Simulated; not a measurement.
C2H4AlCl can be A, `[AlH2]/[CH]=C/Cl`, or B, `C=[CH][AlH][Cl]`.

Program: an electronic-structure code. Geometries: PBE0-D4/def2-TZVP. ΔE: electronic, gas phase. CCSD(T)/CBS adds triple-zeta CCSD(T) − MP2 to the extrapolated MP2 energy (def2 sets, frozen cores). DFT in def2-TZVPP. One conformer a species, not always the lowest.

(1) Which is lower in electronic energy at CCSD(T)/CBS, and by how much? (An estimate is asked.)

(2) Give E(B) − E(A) in kJ/mol with PBE0-D4, MP2/def2-TZVPP, BLYP-D4, PBE-D4, B2PLYP, LDA (SPW92), ωB97M-V. (Estimate.)

(3) Does the order hold for the free energy at 298.15 K (harmonic terms from PBE0-D4)? (Estimate.)

Largest T1 diagnostic: 0.011.

Answers

(1) Computed: B, by 217.8 kJ/mol.

(2) The calculation gave: PBE0-D4 -208.0, MP2/def2-TZVPP -216.6, BLYP-D4 -201.7, PBE-D4 -198.0, B2PLYP -213.8, LDA (SPW92) -193.1, ωB97M-V -215.0. None reverses the order clearly.

(3) The program gave: Yes: G(B) − G(A) = -208.0 kJ/mol, for one conformer each.

In def2-TZVPP, CCSD(T) changes the Hartree–Fock value by +14.9 kJ/mol (the triples alone add +3.6 kJ/mol) and MP2 changes it by +13.4 kJ/mol. From r2SCAN to r2SCAN0 (25 % exact exchange), in def2-TZVPP and without D4, E(B) − E(A) moves by −5.7 kJ/mol.

Wall-clock times of runs on species here (8 atoms): BLYP-D4/def2-TZVPP single point (2 runs), 2.1 to 3.2 s each; PBE0-D4/def2-TZVP vibrational analysis (2 runs), 97 s to 2.1 min each. They ran on 2 threads of Arm Neoverse V2 (where recorded). Some hosts were shared, and the program was a development build.
